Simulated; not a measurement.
C₆H₁₆CuN₆S₂ (relaxed from a model of trans-Cu(NCS)2(en)2, whose bonding it doesn't keep). Charge 0, multiplicity 2. Geometry PBE-D4/def2-SVP; atoms count from 1.

```xyz
31

C    -2.666   -0.051    0.084
C     2.895   -0.384   -0.568
C     0.349    1.395   -2.453
C    -0.404    0.096   -2.722
C     0.389   -1.283    2.586
C    -0.499   -0.073    2.874
Cu    0.360    0.081    0.087
N    -2.396   -1.216    0.057
N     2.511    0.281    0.361
N     0.115    1.767   -1.045
N     0.007   -0.903   -1.722
N     0.212   -1.647    1.173
N    -0.215    0.990    1.891
S    -3.002    1.570    0.138
S     3.320   -1.302   -1.857
H    -0.885    2.023   -0.864
H     0.728    2.532   -0.740
H     0.027    2.191   -3.160
H     1.438    1.228   -2.593
H    -1.495    0.267   -2.610
H    -0.220   -0.246   -3.764
H     0.903   -1.367   -1.984
H    -0.745   -1.583   -1.537
H    -0.772   -1.916    0.943
H     0.873   -2.370    0.864
H     0.138   -2.118    3.278
H     1.457   -1.022    2.734
H    -1.564   -0.357    2.756
H    -0.360    0.267    3.923
H     0.563    1.595    2.183
H    -1.063    1.555    1.687
```

Single mean-field runs in def2-TZVP are fitted with def2-universal-jkfit. In the doublet geometry the species has come apart into loosely held pieces.

(1) Estimate the Mulliken populations of the heavy atoms from the PBE0/def2-TZVP orbitals of the program.

(2) Where does the spin sit?

(3) And the Mayer bond orders between heavy atoms (over 0.3)?

## Answers

(1) 
| atom | charge (e) | spin (α − β) | d electrons |
| --- | --- | --- | --- |
| C1 | 0.00 | 0.00 | – |
| C2 | -0.03 | 0.00 | – |
| C3 | -0.12 | 0.00 | – |
| C4 | -0.23 | 0.00 | – |
| C5 | -0.08 | 0.00 | – |
| C6 | -0.25 | 0.00 | – |
| Cu7 | 0.02 | 0.63 | 9.61 |
| N8 | -0.33 | 0.00 | – |
| N9 | -0.24 | 0.00 | – |
| N10 | -0.26 | 0.10 | – |
| N11 | -0.36 | 0.09 | – |
| N12 | -0.30 | 0.11 | – |
| N13 | -0.36 | 0.08 | – |
| S14 | -0.39 | 0.00 | – |
| S15 | -0.36 | 0.00 | – |
Mulliken values depend strongly on the basis.

(2) Summed by element: C -0.01, Cu 0.63, N 0.39, S 0.00, H 0.00, of 1 unpaired in all. Largest on single atoms: Cu7 0.63, N12 0.11, N10 0.10.

(3) Cu7–N9 0.41 (2.18 Å); Cu7–N10 0.55 (2.05 Å); Cu7–N11 0.54 (2.09 Å); Cu7–N12 0.54 (2.05 Å); Cu7–N13 0.51 (2.10 Å); C1–N8 2.51 (1.20 Å); C1–S14 1.55 (1.66 Å); C2–N9 2.35 (1.20 Å); C2–S15 1.69 (1.64 Å); C3–C4 1.02 (1.53 Å); C3–N10 0.95 (1.47 Å); C4–N11 1.02 (1.47 Å); C5–C6 1.02 (1.53 Å); C5–N12 0.95 (1.47 Å); C6–N13 1.03 (1.48 Å).
